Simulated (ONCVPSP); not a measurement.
# What one change does to a pseudopotential (uranium, ONCV)

| Item | Value |
| --- | --- |
| Element | U |
| Generator | ONCVPSP 4.0.1 |
| Type | optimised norm-conserving Vanderbilt (ONCV) |
| Functional | LDA (Perdew-Wang 92) |
| Relativity | fully relativistic |
| Frozen core | [Xe] 4f14 5d10 |
| Valence charge | 14 |
| Reference configuration | 5f3 6s2 6p6 6d1 7s1.5 7p0.5 |
| Partial waves | 6s+7s: rc 2.30 bohr, ncon 4, nbas 8, qcut 4.7 1/bohr, 2 projectors; 6p+7p: rc 3.30 bohr, ncon 4, nbas 8, qcut 4.5 1/bohr, 2 projectors; 6d: rc 3.45 bohr, ncon 3, nbas 7, qcut 5.1 1/bohr, 1 projector; 5f: rc 1.45 bohr, ncon 4, nbas 8, qcut 12.9 1/bohr, 2 projectors, debl 3.1 Ha |
| Local potential | polynomial inside 1.25 bohr (lpopt 5, dvloc0 0 Ha) |
| Core correction | Teter function, fcfact 2.75, rcfact 1.15 |

Open shells are filled in proportion to 2j + 1.

Change: all radii but the core radius scaled by about 1.26 (s 2.90, p 4.14, d 4.34, f 1.82 bohr); local potential polynomial inside 1.58 bohr (lpopt 5, dvloc0 0 Ha).

Cutoffs: the cutoffs (Ha) at which the residual kinetic energy of the hardest occupied pseudo-wave falls to 1 and 0.1 mHa per electron; they do not see the model core or the augmentation charge, which bear on the density cutoff. Errors are all-electron minus pseudo energies relative to the spin-unpolarised reference configuration.

Task: Predict the effect on cutoff, ghosts and configuration errors.

Result: The potential gets softer (55 Ha and 63 Ha → 47 Ha and 55 Ha); both files keep a bound ghost (p, s); the lowest positive-energy flag moves from d5/2 at 4.0 eV to none; of the 4 tests that both files solve, the error grows in 0 and shrinks in 1 by more than 15 % and 0.3 meV (median size 2.0 → 2.0 meV). A larger radius leaves more room for a smooth pseudo-wave, so fewer plane waves are needed.

```csv
quantity,base,changed
"cutoff, loose",55 Ha,47 Ha
"cutoff, tight",63 Ha,55 Ha
loose cutoff by channel,"s 8.7 Ha, p 6.2 Ha, d 5.1 Ha, f 55 Ha","s 6.3 Ha, p 5.3 Ha, d 4.7 Ha, f 47 Ha"
bound ghosts,"s, p3/2","s, p1/2"
GHOST(+) flags under 300 eV,"d5/2 at 4.0 eV, p1/2 at 7.7 eV, d3/2 at 11.1 eV",none
"error for 5f3 6s2 6p6 6d1 7s2 7p0, meV [ΔE -1.58 eV]",-0.1,-0.3
"error for 5f3 6s2 6p6 6d1 7s1 7p0, meV [ΔE 5.35 eV]",+0.3,-0.4
"error for 5f3 6s2 6p6 6d1 7s0 7p0, meV [ΔE 17.69 eV]",+3.6,-3.7
"error for 5f3 6s2 6p6 6d0 7s2 7p0, meV [ΔE 4.01 eV]",-8.6,-6.1
"rms error of d²Exc/dni dnj with the model core, mHa",4.67,4.70
```

 A true bound ghost makes a file unfit for plane-wave use even where its test errors are small: the radial tests pick states by their node count and pass the ghost by.

Of two timed runs behind this, the shorter needed 13 s of wall time and the longer 14 s, on one thread (processor not recorded).
